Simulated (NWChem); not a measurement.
|  | SMILES | formula | geometry optimised at |
|---|---|---|---|
| A | [CdH][NH2] | CdNH3 | PBE0/def2-SVP |
| B | [CH3][AlH][S]C | C2H7AlS | B3LYP/6-31G* (spherical d) |
| C | [Cd]([F])[OH] | CdHOF | PBE0/def2-SVP |
| D | [OH2]->[Au][Cl] | AuH2OCl | PBE0/def2-SVP |

Rank by dipole moment, lowest first, as NWChem gives it at BP86/def2-SVP; def2 core potentials past Kr. Flexible species stand in one conformer each, which need not be the lowest.

B (0.80 D), A (1.11 D), C (1.97 D), D (7.22 D)
